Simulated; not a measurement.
Reactions of CH$_{4}$AlNSe (`[AlH2][N]=C[SeH]`).

Gas-phase electronic energies from the program, PBE0-D4/def2-TZVP geometries. CCSD(T)/CBS adds triple-zeta CCSD(T) − MP2 to the extrapolated MP2 energy (def2 sets, frozen cores). This one scheme is used for every species. Double bonds are as drawn, so ΔE can hold a change between cis and trans. Functionals use def2-TZVPP. For Se outer-core shells are correlated without core-valence functions, which leaves a few kJ/mol of doubt a bond. Scalar relativity is left out up to krypton. Each species was taken in one conformer, which may not be the lowest.

```
                                                                         reaction  PBE0-D4 (kJ/mol)  CCSD/CBS(def2) (kJ/mol)  r2SCAN-D4 (kJ/mol)  CCSD(T)/CBS(def2) (kJ/mol)
                  `[AlH2]/[N]=C\[SeH]` + `N=CCl` → `N=C(Cl)[SeH]` + `C=[N][AlH2]`                33                       29                  34                          29
`[AlH2]/[N]=C\[SeH]` + `[SiH3][SiH2]Cl` → `Cl[SiH2][SeH]` + `[AlH2]/[N]=C\[SiH3]`               -42                      -59                 -41                         -56
                       `[AlH2]/[N]=C\[SeH]` + H₂Se → `[SeH][SeH]` + `C=[N][AlH2]`                -5                      -10                   2                          -6
                          `[AlH2]/[N]=C\[SeH]` + NH₃ → `[NH2][AlH2]` + `N=C[SeH]`                 4                       -3                   6                          -1
    `[AlH2]/[N]=C\[SeH]` + `C=C/C(F)=C\F` → `F/C=[C](\F)[AlH2]` + `C=C/N=C\[SeH]`               107                      108                 113                         106
     `[AlH2]/[N]=C\[SeH]` + `C=C(N)[SiH3]` → `C=C([SiH3])[NH][AlH2]` + `N=C[SeH]`                 2                       -3                   6                          -4
           `[AlH2]/[N]=C\[SeH]` + `C/N=C/[SeH]` → `C/N=C\[Se][AlH2]` + `N=C[SeH]`               -25                      -25                 -18                         -27
                        `[AlH2]/[N]=C\[SeH]` + `BCl` → `ClB[SeH]` + `C=[N][AlH2]`               -83                      -88                 -80                         -87
                      `[AlH2]/[N]=C\[SeH]` + `FBF` → `FB(F)[SeH]` + `C=[N][AlH2]`               -54                      -60                 -52                         -57
  `[AlH2]/[N]=C\[SeH]` + `N=C([SiH3])Cl` → `N=C(Cl)[SeH]` + `[AlH2]/[N]=C\[SiH3]`                48                       47                  53                          48
```

Largest T1 diagnostic: 0.015, for `[AlH2]/[N]=C\[SiH3]`.

Wall times of runs on species here (3 to 13 atoms): PBE0-D4/def2-TZVPP single point (24 runs), 0.46 to 8.6 s each; r2SCAN-D4/def2-TZVPP single point (24 runs), 1.1 to 10 s each; PBE0-D4/def2-TZVP relaxation (24 runs), 2.4 s to 1.7 min each; CCSD(T)/def2-TZVPP single point (24 runs), 1.1 s to 4.6 min each; PBE0-D4/def2-TZVP vibrational analysis (20 runs), 3.1 s to 4.1 min each. They ran on 2 to 4 threads of various AMD EPYC, Arm Neoverse and Intel Xeon processors (where recorded). Some hosts were shared, and the program was a development build.
